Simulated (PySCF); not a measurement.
C₆H₇FO₂.
Atom-mapped SMILES: `[CH3:1][C@@H:2]1[C:3](=[O:4])[CH2:5][C:6](=[O:7])[C@H:8]1[F:9]`

Geometry (GFN2-xTB, Å), atoms numbered from 1 in this order:
```
atom  x, y, z in Å
C1     1.780    0.527   -0.287
C2     0.622    0.114    0.623
C3     0.134   -1.274    0.213
O4     0.763   -2.287    0.318
C5    -1.253   -1.148   -0.387
C6    -1.463    0.326   -0.590
O7    -2.129    0.869   -1.420
C8    -0.590    1.029    0.466
F9    -1.309    1.062    1.647
H10    2.179    1.490    0.021
H11    2.572   -0.216   -0.230
H12    1.445    0.602   -1.319
H13    0.961    0.094    1.662
H14   -1.386   -1.742   -1.292
H15   -1.977   -1.504    0.353
H16   -0.357    2.066    0.211
```

NICS is the negative of the GIAO shielding at a point without a nucleus: at the ring centre (0) and 1 Å above and below it (1); zz is the component along the ring normal. Level: GIAO PBE0/pcSseg-1 (PySCF, non-relativistic, gas phase) on the GFN2-xTB geometry, one conformer.

Ring bond lengths (Å), with Mayer bond orders in brackets: C2–C3 1.527 (0.92), C3–C5 1.517 (0.98), C5–C6 1.503 (0.95), C6–C8 1.541 (0.92), C8–C2 1.526 (0.96).

Q: What do the NICS probes read (ppm)?

A: 
| ring | type | NICS(0) | NICS(1), two faces | NICS(1)zz, two faces | rms pucker (Å) | centre to ring atoms, mean (Å) |
| --- | --- | --- | --- | --- | --- | --- |
| C2–C3–C5–C6–C8 | 5-membered carbocycle; formal bonds all single | 6.8 | 0.5 / -2.6 | 1.9 / -4.6 | 0.14 | 1.28 |

Q: What can be read from them?

A: 
- C2–C3–C5–C6–C8: mean NICS(1)zz -1.3 ppm, near zero. C2, C5, C8 have four or more neighbours; no verdict on aromaticity is drawn. The two faces differ by 6.5 ppm, so no symmetry operation interchanges them. NICS(0) lies 8 ppm above the mean NICS(1).

Q: Give the inner angles of the rings and the Hirshfeld charges of the ring atoms.

A: 
- C2–C3–C5–C6–C8: C2 105.3° (-0.045 e), C3 108.8° (+0.174 e), C5 105.2° (-0.089 e), C6 106.0° (+0.163 e), C8 104.3° (+0.053 e); sum 529.7° against 540° for a flat convex ring.

Q: How shielded are the nuclei of the rings and their hydrogens (means over atoms taken as equivalent)?

A: 
```csv
atoms,environment,σ isotropic (ppm),"principal values of the symmetric part, first atom (ppm)"
C2,sp3 carbon next to a carbonyl,131.0,"120.6, 127.1, 145.3"
C3,ketone carbonyl carbon,-28.5,"-111.0, -56.0, 81.5"
C5,sp3 carbon next to a carbonyl,136.9,"127.1, 138.1, 145.5"
C6,ketone carbonyl carbon,-24.4,"-104.3, -50.4, 81.5"
C8,sp3 C–F carbon,86.1,"60.9, 93.4, 103.9"
H13,methine hydrogen,28.75,"25.8, 28.2, 32.2"
H14,methylene hydrogen,28.83,"26.0, 27.9, 32.6"
H15,methylene hydrogen,28.05,"25.4, 26.9, 31.8"
H16,methine hydrogen,27.12,"23.8, 28.1, 29.4"
```

Cost: the PBE0/pcSseg-1 NMR shielding run behind this (16 atoms in its input) took 21 s on one thread of Arm Neoverse V2, with a peak memory of 0.84 GiB. The host was shared, so the time is rough.
